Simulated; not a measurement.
All-electron atom: Hs4+ in [Xe] 4f14 5d10 5f14 6s1 6p6 6d5 (not the ground configuration).

Calculated with a radial shooting solver on a logarithmic mesh with Libxc functionals: Dirac Kohn-Sham, PBEsol, spin-unpolarised, spherical densities, point nucleus; open shells fill j = l - 1/2 first.

Energy parts (hartree):
part                        energy
total                  -42947.8484
kinetic                 59974.6256
electron-nucleus      -117589.6011
Hartree                 15310.1837
exchange-correlation     -643.0567

Orbitals (lengths in bohr, moments of r in powers of bohr; <r^-3> diverges for s and p1/2; r(max) is where P^2 peaks):
orbital  occ.  eigenvalue (hartree)    r(max)   <1/r>  <r^-3>      <r>
1s1/2       2             -6412.436  0.005746   173.8       -  0.01045
2s1/2       2             -1281.410   0.03695   45.83       -  0.04297
2p1/2       2             -1240.035   0.02478   45.49       -  0.03383
2p3/2       4             -914.3411   0.03612   27.52   64310  0.04656
3s1/2       2             -340.6222    0.1060   16.13       -   0.1135
3p1/2       2             -322.2181   0.09703   15.95       -   0.1056
3p3/2       4             -244.0909    0.1191   11.15   17170   0.1282
3d3/2       4             -217.6542   0.09032   11.06    3103   0.1095
3d5/2       6             -203.7619   0.09581   10.30    2132   0.1158
4s1/2       2             -96.26523    0.2348   6.858       -   0.2439
4p1/2       2             -87.68825    0.2298   6.716       -   0.2403
4p3/2       4             -65.75949    0.2707   5.084    4939   0.2823
4d3/2       4             -53.05472    0.2567   4.916   867.1   0.2742
4d5/2       6             -49.39683    0.2674   4.646   575.3   0.2856
4f5/2       6             -32.67881    0.2199   4.426   154.4   0.2655
4f7/2       8             -31.61977    0.2244   4.325   140.9   0.2709
5s1/2       2             -25.16884    0.4706   3.146       -   0.4866
5p1/2       2             -21.48775    0.4775   3.022       -   0.4976
5p3/2       4             -15.39598    0.5558   2.388    1363   0.5822
5d3/2       4             -10.21780    0.5785   2.180   212.7   0.6219
5d5/2       6              -9.34212    0.6013   2.068   138.0   0.6484
5f5/2       6              -3.35925    0.6635   1.660   25.42   0.7858
5f7/2       8              -3.19160    0.6770   1.617   22.69   0.8052
6s1/2       1              -5.53406    0.9500   1.367       -    1.017
6p1/2       2              -4.29413     1.008   1.248       -    1.098
6p3/2       4              -3.11588     1.204  0.9850   248.8    1.325
6d3/2       4              -1.73044     1.459  0.7596   25.64    1.682
6d5/2       1              -1.62722     1.533  0.7188   16.14    1.767

The highest occupied level is 6d5/2 at -44.279 eV. The density falls to 0.001 e/bohr^3 at r = 3.41 bohr.

The run behind this took 0.26 s of wall time on one thread (processor not recorded).
